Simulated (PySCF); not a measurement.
In(F)(OH)2(NH3) (FH₅InNO₂), SMILES N.[OH][In]([OH])[F] (of its parts, which are bonded in the computed structure), neutral, multiplicity 1. Atoms are numbered in the order given.

```xyz
10

In    -0.0416     0.1102     0.1710
F      1.8107     0.7806    -0.0732
O     -0.2899    -1.6166     1.1715
H     -0.5788    -1.4873     2.0841
O     -1.4821     1.4862    -0.0990
H     -1.0715     2.3580    -0.1901
N      0.1373    -1.1586    -1.7395
H     -0.5190    -0.9873    -2.5016
H      0.0379    -2.1282    -1.4294
H      1.0883    -1.0249    -2.0895
```

Coordinates come from a r2SCAN-D4/def2-SVP optimisation. The structure was generated by enumeration; whether it is a known compound was not checked. The def2 effective core potentials stand for the cores of In; spin–orbit coupling is left out. Other conformers were not sampled.

Level of theory: TDA-PBE/def2-SVPD (PySCF).

Vertical excitations. The molecule is in vacuum.

Question: Estimate the UV-visible absorptions. (The exact figures need the calculation; the answer reports its results.)

Answer: 
```
state  energy (eV)  λ (nm)      f                                                                main pairs
-----  -----------  ------  -----  ------------------------------------------------------------------------
S1            4.42     280  0.023                                                            HOMO→LUMO 98 %
S2            4.49     276  0.033                                                          HOMO−1→LUMO 95 %
S3            5.29     235  0.078                                                          HOMO−2→LUMO 76 %
S4            5.47     227  0.026                                        HOMO−3→LUMO 78 %, HOMO−4→LUMO 18 %
S5            5.73     217  0.007   HOMO−5→LUMO 41 %, HOMO−4→LUMO 25 %, HOMO−1→LUMO+1 22 %, HOMO→LUMO+1 9 %
S6            5.75     216  0.002                                      HOMO→LUMO+1 70 %, HOMO−1→LUMO+1 22 %
S7            5.95     208  0.064     HOMO−5→LUMO 35 %, HOMO−4→LUMO 30 %, HOMO−3→LUMO 10 %, HOMO→LUMO+1 8 %
S8            6.02     206  0.053  HOMO−1→LUMO+1 45 %, HOMO−4→LUMO 13 %, HOMO→LUMO+1 8 %, HOMO−2→LUMO+1 7 %
S9            6.47     192  0.035                                                        HOMO−2→LUMO+1 80 %
S10           6.71     185  0.009                                      HOMO−1→LUMO+2 49 %, HOMO→LUMO+2 46 %
T1            4.08     304      0                                                            HOMO→LUMO 94 %
T2            4.09     303      0                                                          HOMO−1→LUMO 93 %
T3            4.60     269      0                                                          HOMO−2→LUMO 97 %
T4            5.04     246      0                                                          HOMO−3→LUMO 90 %
```
Triplets are in the Tamm–Dancoff approximation.
